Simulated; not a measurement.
Ideal-gas functions of CH₅BOSi, SMILES `B[SiH]1CO1` at 800 K and 1 bar, from a frequency run at PBE0-D4/def2-TZVP.

Molar mass 71.95 g/mol, point group C1 (symmetry number 1), electronic degeneracy 1, moments of inertia 37.573, 114.773, 119.29 u Å². Harmonic wavenumbers (cm⁻¹, unscaled): 147, 185, 255, 563, 592, 645, 658, 724, 777, 835, 889, 1051, 1109, 1131, 1159, 1469, 2239, 2596, 2689, 3088, 3176.

Use S(trans) = R[1.5 ln M + 2.5 ln T − 1.1517]; rotational temperatures θ = 24.2544 K / I; S(rot) = R[ln(√π/σ · √(T³/θAθBθC)) + 1.5]; for each mode x = 1.438777 ν̃/T, S = R[x/(eˣ − 1) − ln(1 − e⁻ˣ)] and H = RT x/(eˣ − 1); 1 cm⁻¹ = 0.0119627 kJ/mol; R = 8.31446 J/(mol·K).

Problem. By hand: the entropy, in J/(mol·K).

Solution. Translation 182.7. Rotation: θ = 0.6455, 0.2113, 0.2033 K, giving 115.5. Vibration, mode by mode: 19.40, 17.50, 14.87, 8.56, 8.18, 7.53, 7.38, 6.68, 6.18, 5.67, 5.25, 4.16, 3.83, 3.71, 3.57, 2.30, 0.76, 0.45, 0.39, 0.21, 0.19, in all 126.7. Electronic 0.0. Sum 424.9 J/(mol·K).

Problem. By hand: H − E and G − E in kJ/mol, counted from the electronic energy.

Solution. Zero-point energy ½ × 25977 × 0.0119627 = 155.4; thermal vibration 54.1; translation, rotation and pV give 4 RT = 26.6. H − E = 236.1 kJ/mol, and G − E = 236.1 − 800 × 424.9/1000 = -103.8 kJ/mol.

Vibration gives 30 % of the entropy, 19.4 J/(mol·K) of it from the mode under 150 cm⁻¹: soft modes count most, and the harmonic formula is weakest for them. The sum counts one conformer and one mirror image; others add a mixing term.

Wall-clock times of runs on this molecule (9 atoms): PBE0-D4/def2-TZVP relaxation, 34 s; PBE0-D4/def2-TZVP vibrational analysis, 1.7 min. They ran on 2 threads of Arm Neoverse V2. The hosts were shared, and the program was a development build.
